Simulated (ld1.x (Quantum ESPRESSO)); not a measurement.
Transferability test, ultrasoft potential for astatine

| Item | Value |
| --- | --- |
| Element | astatine |
| Generator | ld1.x (Quantum ESPRESSO) 7.5 |
| Type | ultrasoft |
| Functional | PBE |
| Relativity | non-relativistic |
| Frozen core | [Xe] 4f14 |
| Valence charge | 17 |
| Reference configuration | 5d10 6s2 6p3 (charge +2) |
| Partial waves | 6s (bound): rcut 1.65, rcutus 1.95 bohr; 6s channel at -1.85 Ry: rcut 1.65, rcutus 1.95 bohr; 6p (bound): rcut 1.70, rcutus 1.95 bohr; 6p channel at -1.25 Ry: rcut 1.70, rcutus 1.95 bohr; 5d (bound): rcut 1.40, rcutus 1.75 bohr; 5d channel at -4.25 Ry: rcut 1.40, rcutus 1.75 bohr |
| Local potential | all-electron potential smoothed inside 1.70 bohr (lloc = -1) |
| Core correction | Bessel-smoothed model core inside 1.10 bohr |
| Augmentation charge | built from norm-conserving waves at rcut, not smoothed further |

Energies are relative to the spin-unpolarised reference configuration 5d10 6s2 6p3; without spin polarisation the order of configurations can differ from experiment.

```
valence configuration  charge  ΔE all-electron (eV)  error AE − PS (meV)
         5d10 6s2 6p5       0               -29.143                 -1.2
         5d10 6s2 6p4      +1               -18.590                 -0.3
         5d10 6s2 6p2      +3                27.281                 -0.3
          5d9 6s2 6p6       0                10.707                 -263
         5d10 6s1 6p6       0               -20.864                 -2.5
       5d10 6s2 6p4.5    +0.5               -24.823                 -0.7
         5d10 6s2 6p1      +4                63.778                 -1.0
```

Note: ghost states, extra bound levels that the all-electron valence spectrum of the same l lacks: s at -114.5 eV, p at -58.6 eV. A true bound ghost makes a file unfit for plane-wave use.

The run behind this needed 2.5 s of wall time on one thread (processor not recorded).
